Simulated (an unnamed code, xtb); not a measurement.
## Ranking isomers of C3H8FGeN

7 gas-phase structures of C3H8FGeN, from a drawn sample of its isomers (lower ones may exist). Each was relaxed with GFN2-xTB; where two conformers were screened, the lower at r2SCAN-D4/def2-SVP is listed:

A. `[NH2][Ge@H]1[CH2][C@@H](F)[CH2]1`, a singlet
B. `N[C@H]1[CH2][Ge@@H]([F])[CH2]1`, a singlet
C. `FCC/C=[N]/[GeH3]`, a singlet
D. `[H]/N=C\[C@@H](C)[GeH2][F]`, a singlet
E. `C=[CH][Ge@]([CH3])([NH2])[F]`, a singlet
F. `C/[C](=C/F)[GeH2][NH2]`, a singlet
G. `C=[C](CF)[GeH2][NH2]`, a singlet

Q: Make a reasoned guess at their ranking by r2SCAN-D4/def2-SVP single-point energy.

A: Calculated order at r2SCAN-D4/def2-SVP: E (0.0), B (68.5), D (73.2), A (122.3), F (147.4), G (171.2), C (190.6) kJ/mol.

Energies above the lowest of each column, in kJ/mol; the last columns are at B3LYP-D3(BJ)/def2-SVP geometries and were run for some of them only (a dash: not run or not comparable):

| structure | GFN2-xTB | HF/STO-3G | r2SCAN-D4/def2-SVP | B3LYP-D3(BJ)/def2-SVP | CCSD(T)/def2-SVP + ΔMP2/def2-TZVPP |
| --- | --- | --- | --- | --- | --- |
| E | 10.2 | 23.8 | 0.0 | 0.0 | 0.0 |
| B | 19.5 | 32.4 | 68.5 | 93.0 | 107.8 |
| D | 0.0 | 93.6 | 73.2 | 81.2 | 107.0 |
| A | 90.3 | 0.0 | 122.3 | – | – |
| F | 96.4 | 58.3 | 147.4 | – | – |
| G | 115.9 | 97.8 | 171.2 | – | – |
| C | 81.3 | 71.5 | 190.6 | – | – |

CCSD(T)/def2-SVP + ΔMP2/def2-TZVPP puts E lowest of those it was run on; GFN2-xTB picks D, HF/STO-3G picks A. CCSD(T)/def2-SVP + ΔMP2/def2-TZVPP orders those it was run on as E (0.0), D (107.0), B (107.8) kJ/mol. Less than 1 kcal/mol parts D and B, so the order within that pair means little. Flexible structures stand in one conformer each, not always the lowest. Frequencies (GFN2-xTB) were run for B, D, E alone. The ΔMP2 step shifts differences by up to 27.3 kJ/mol, which makes them less sure. ΔMP2 is the change of the MP2 energy from the smaller to the larger basis.

Over these structures GFN2-xTB departs from r2SCAN-D4/def2-SVP by 23.9 kJ/mol on average once a common shift is removed. The r2SCAN-D4/def2-SVP energy: about 2.1 s on a shared host (unnamed code).

Hardware used for the timed runs behind this: 4 threads of Arm Neoverse V1. The machines were shared with other jobs. The unnamed code was a development build.
